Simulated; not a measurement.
Valence configurations of Mt I (all share [Rn]). Calculated with a radial shooting solver on a logarithmic mesh with Libxc functionals: Dirac Kohn-Sham, BLYP, spin-unpolarised, spherical densities, finite nucleus; open shells fill j = l - 1/2 first; Fermi nuclear charge, rms radius 6.02 fm (estimated from 0.836 A^(1/3) + 0.57 fm). Energies are relative to 5f14 6d7 7s2; eigenvalues in eV.

valence               E (eV)  e(5f5/2)  e(5f7/2)  e(6d3/2)  e(6d5/2)  e(7p1/2)
5f14 6d7 7s2           0.000   -51.225   -46.313    -6.907    -4.737         -
5f14 6d8 7s1           3.287   -50.002   -45.091    -6.154    -4.073         -
5f13 6d8 7s2          44.135   -57.316   -52.267    -7.985    -5.566         -
5f14 6d6 7s2 7p1       2.812   -53.874   -48.959    -8.867    -6.549    -3.251
5f14 6d7 7s1.5 7p0.5   2.766   -51.862   -46.949    -7.470    -5.273    -2.727
5f12 6d7 7s2 7p2      103.56   -69.311   -64.118   -13.427   -10.470    -4.251
5f13.5 6d7.5 7s2      21.427   -54.266   -49.285    -7.447    -5.152         -
5f12 6d9 7s2          93.415   -63.448   -58.262    -9.057    -6.394         -
5f14 6d7 7p2          11.380   -53.600   -48.687    -8.977    -6.705    -3.561
5f12 6d9 7p2          105.54   -65.906   -60.719   -11.265    -8.512    -3.690

A standard periodic table (an extrapolation for this element) lists [Rn] 5f14 6d7 7s2 as the ground configuration; this level of theory agrees among the configurations tried. The energies are those of spherical spin-averaged densities, not of single terms.

Cost: 10 timed runs behind this needed 0.19 to 0.21 s of wall time each (median 0.2 s), on one thread (processor not recorded).
